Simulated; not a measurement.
Total energies of C$_{3}$H$_{7}$B, SMILES `BC1CC1`.

```xyz
11

B     0.0391    1.5062   -0.5629
C     0.5367    0.2721    0.1680
C    -0.5138   -0.6166    0.8454
C     0.1280   -1.0977   -0.3834
H    -1.0291    1.4599   -1.1098
H     0.6720    2.5219   -0.6104
H     1.4987    0.2797    0.6688
H    -1.5441   -0.2879    0.7995
H    -0.2168   -1.0524    1.7909
H     0.8774   -1.8751   -0.3064
H    -0.4481   -1.1101   -1.2998
```

Total charge 0; spin multiplicity 1. The geometry is a stationary point of PBE0-D4/def2-TZVP. Basis def2-TZVPP.

RPA on PBE orbitals: Hartree–Fock energy of these orbitals -142.33163 Eh, correlation -1.04519 Eh (frozen core).

```csv
functional,energy without D4 (Eh),D4 term (kJ/mol)
LDA (SPW92),-141.95930,–
r2SCAN,-143.28582,-4.1
B97M-V,-143.39758,–
PBE0,-143.19616,-13.8
B3LYP,-143.39371,-26.7
r2SCAN0,-143.27741,-4.7
BHLYP,-143.29267,-18.3
CAM-B3LYP,-143.29107,-13.7
LC-ωPBE,-143.28553,–
ωB97X-V,-143.34390,–
```

(1) Give the same for PBE, revPBE, BLYP, r2SCANh, HSE06 (plane-wave form), ωB97M-V, B2PLYP, PBE-QIDH. (Estimate.)

B3LYP takes the VWN-RPA correlation (the form of Gaussian; ORCA's B3LYP/G). HSE06 is the plane-wave form, built on full-range PBE exchange. The double hybrids freeze the cores in their second-order part.

## Answers

(1) Computed: 
```csv
functional,energy without D4 (Eh),D4 term (kJ/mol)
PBE,-143.16554,-16.7
revPBE,-143.33700,-59.7
BLYP,-143.29488,-38.0
r2SCANh,-143.28218,-4.2
HSE06 (plane-wave form),-143.18645,-12.7
ωB97M-V,-143.29717,–
B2PLYP,-143.23780,–
PBE-QIDH,-143.17499,–
```

LC-ωPBE has ω = 0.4 bohr⁻¹.

Wall times of runs on this molecule (11 atoms): LC-wPBE/def2-TZVPP single point, 3.1 s; PBE0-D4/def2-TZVPP single point, 3.2 s; wB97X-V/def2-TZVPP single point, 9.5 s; wB97M-V/def2-TZVPP single point, 13 s; PBE0-D4/def2-TZVP relaxation, 23 s; PBE0-D4/def2-TZVP vibrational analysis, 2.6 min. They ran on 2 threads of Arm Neoverse V1. The hosts were shared with other jobs. The program was a development build.
